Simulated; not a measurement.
A geometry optimisation was started from the structure below. Ta(O)F3 (intended: SMILES [O]=[Ta]([F])([F])[F]), all coordinates scaled by 0.88.

```xyz
5

Ta     0.0112     0.0067    -0.0160
O      0.9253     0.4940    -1.0964
F      0.8693    -0.8200     1.0755
F     -1.1157    -0.9542    -0.6582
F     -0.6901     1.2734     0.6951
```
Charge 0, spin multiplicity 1.

**Question.** Describe the outcome of relaxing it with PBE-D3(BJ)/def2-TZVP with def2 ECPs, restricted.

**Answer.** After 6 energy evaluations the energy has fallen by 188.2 kcal/mol and the intended bonds are there. The end point (C3v): minimum.

Final geometry:
```xyz
5

Ta    -0.0058    -0.0031     0.0069
O      1.0477     0.5569    -1.2423
F      1.0483    -0.9558     1.2431
F     -1.2947    -1.1120    -0.8029
F     -0.7955     1.5139     0.7952
```

Spin–orbit coupling is left out, which matters for heavy atoms. Bonds are judged by distance (1.2 times the sum of covalent radii, 1.32 for bridging hydrogen, 1.5 where pieces are held stiffly; atoms across a flat four-ring of two O, N, S or halogen bridges, and doubly bridged s-block atoms, are not joined).

The first relaxation and Hessian took about 2.2 core-minutes (a rough figure).
